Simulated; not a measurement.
C2H6FNSSi can be A, `CN1C[Si]1(F)S`, or B, `FC(C=S)N[SiH3]`.

Isolated molecules relaxed with PBE0-D4/def2-TZVP; ΔE leaves out vibrations. CCSD(T)/CBS is the MP2 limit (def2-TZVPP, def2-QZVPP) plus CCSD(T) − MP2 in def2-TZVPP, frozen cores. DFT in def2-TZVPP. B3LYP here is the variant with VWN-RPA as its local correlation; programs differ in this. One conformer a species, not always the lowest.

Question: Which isomer does CCSD(T)/CBS put lower? Give the gap. (Best estimate.)

Answer: The calculation gave: A, by 223.7 kJ/mol.

Question: Give E(B) − E(A) in kJ/mol with HF/def2-TZVPP, ωB97M-V, r2SCAN-D4, B2PLYP, B3LYP, B3LYP-D4, CCSD/def2-TZVPP. (Estimate.)

Answer: Computed: HF/def2-TZVPP 206.5, ωB97M-V 225.8, r2SCAN-D4 233.0, B2PLYP 218.3, B3LYP 213.8, B3LYP-D4 215.7, CCSD/def2-TZVPP 218.5. None reverses the order clearly.

Largest T1 diagnostic: 0.014.

In def2-TZVPP, CCSD(T) changes the Hartree–Fock value by +8.4 kJ/mol (the triples alone add −3.6 kJ/mol) and MP2 changes it by +26.5 kJ/mol. From PBE to PBE0 (25 % exact exchange), in def2-TZVPP and without D4, E(B) − E(A) moves by +10.0 kJ/mol.

Wall-clock times of runs on species here (12 atoms): PBE0-D4/def2-TZVPP single point (2 runs), 2 to 3.3 s each; PBE0-D4/def2-TZVP relaxation (2 runs), 25 to 56 s each. They ran on one NVIDIA H100 GPU, with 2 threads of AMD EPYC 7R13. The hosts and some GPUs were shared, so the times are rough. The program was a development build.
